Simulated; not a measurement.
Bk17+, 80 electrons, occupied as [Hg] (the NIST ground configuration). Calculated with a radial shooting solver on a logarithmic mesh with Libxc functionals: non-relativistic Kohn-Sham, LDA (Slater exchange, Perdew-Wang correlation), spin-unpolarised, spherical densities, point nucleus; relativity is left out, which matters for an element this heavy.

Normalised radial functions P(r) = r R(r), r in bohr:

r	6p
0.001463	0.0028
0.00169	0.0037
0.001967	0.0050
0.002272	0.0066
0.002645	0.0087
0.003055	0.0114
0.003556	0.0151
0.00414	0.0198
0.004781	0.0256
0.005566	0.0334
0.006428	0.0427
0.007483	0.0549
0.008642	0.0690
0.01006	0.0870
0.01162	0.1071
0.01353	0.1314
0.01562	0.1569
0.01819	0.1851
0.021	0.2113
0.02445	0.2352
0.02846	0.2507
0.03287	0.2526
0.03827	0.2351
0.0442	0.1948
0.05145	0.1238
0.05942	0.0305
0.06917	-0.0877
0.07989	-0.2029
0.093	-0.3032
0.1074	-0.3502
0.125	-0.3217
0.1456	-0.1998
0.1681	-0.0102
0.1957	0.2230
0.226	0.4084
0.2631	0.4880
0.3039	0.4029
0.3538	0.1442
0.4086	-0.1960
0.4756	-0.5292
0.5493	-0.6893
0.6395	-0.5972
0.7385	-0.2599
0.8597	0.2560
1.001	0.7572
1.156	1.0577
1.346	1.1040
1.554	0.9210
1.809	0.6113
2.089	0.3351
2.432	0.1393
2.809	0.0470
3.27	0.0111
3.777	0.0020
4.397	0.0002
5.078	0.0000
5.911	0.0000

6p (empty): eigenvalue -277.46 eV, 4 radial nodes at r = 0.0619, 0.169, 0.377, 0.800 bohr, <r> = 1.28 bohr, 90 % of the charge inside 1.77 bohr.

The calculation behind this took 0.14 s on one thread (processor not recorded).
